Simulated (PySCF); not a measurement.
Species: CH6AsFGe.
SMILES with atom numbers: `[F:1][CH2:2][GeH2:3][AsH2:4]` (hydrogens: H5, H6 on C2; H7, H8 on Ge3; H9, H10 on As4)

Structure used (PBE0-D3(BJ)/def2-SVP), in Å, numbered top down from 1:
```
atom  x, y, z in Å
F1    -1.0015   -1.6760    1.0777
C2    -1.2701   -0.8349    0.0211
Ge3   -0.2425    0.8383    0.2466
As4    2.1212    0.3541    0.4570
H5    -2.3540   -0.6294   -0.0118
H6    -0.9859   -1.3329   -0.9214
H7    -0.7181    1.5471    1.5289
H8    -0.4913    1.7577   -0.9671
H9     1.7969   -0.9271    1.2192
H10    2.1304   -0.3828   -0.8807
```

The closed-shell ground state was solved at several levels (PySCF, density fitting, gas phase). Relativistic effects, spin–orbit coupling among them, are left out although an element past zinc is present.

```json
{"level": "PBE0/pcSseg-1", "basis functions": "146", "HOMO (eV)": "-7.49", "LUMO (eV)": "0.20", "gap (eV)": "7.69", "dipole (D)": "1.67"}
{"level": "HF/pcSseg-2", "basis functions": "282", "HOMO (eV)": "-9.78", "LUMO (eV)": "2.59", "gap (eV)": "12.37", "dipole (D)": "1.85"}
{"level": "CAM-B3LYP/def2-SVPD", "basis functions": "167", "HOMO (eV)": "-8.67", "LUMO (eV)": "0.65", "gap (eV)": "9.32", "dipole (D)": "1.64"}
```

(1) Estimate the row for B3LYP/pcJ-1 (pcSseg-1 on As, pcSseg-1 on Ge), a basis of 196 functions; the other rows only guide the guess.

(2) Over all these levels, which gives the widest orbital gap and which the narrowest?

(3) How far do the dipole and the HOMO energy spread over the levels?

Results:

(1) HOMO -7.26 eV, LUMO -0.04 eV, gap 7.22 eV, dipole 1.61 D.

(2) HF/pcSseg-2 (Hartree–Fock, all exact exchange) has the widest, 12.37 eV, and B3LYP/pcJ-1 (pcSseg-1 on As, pcSseg-1 on Ge) (global hybrid, 20 % exact exchange) the narrowest, 7.22 eV. Functional and basis both differ between the two, so the spread mixes both effects. The HOMO need not be the same orbital at Hartree–Fock and at DFT levels.

(3) The dipole runs from 1.61 to 1.85 D (mean 1.69 D) and the HOMO from -9.78 to -7.26 eV.

One conformer stands for the species.

Time and hardware: 4 timed runs behind this (inputs of 10 atoms) needed 14 to 44 s of wall time each, on one thread (processor not recorded). Among them: PBE0/pcSseg-1 NMR shielding, 14 s; HF/pcSseg-2 NMR shielding, 27 s; TDDFT CAM-B3LYP/def2-SVPD, 44 s. Each time covers all that its run computed.
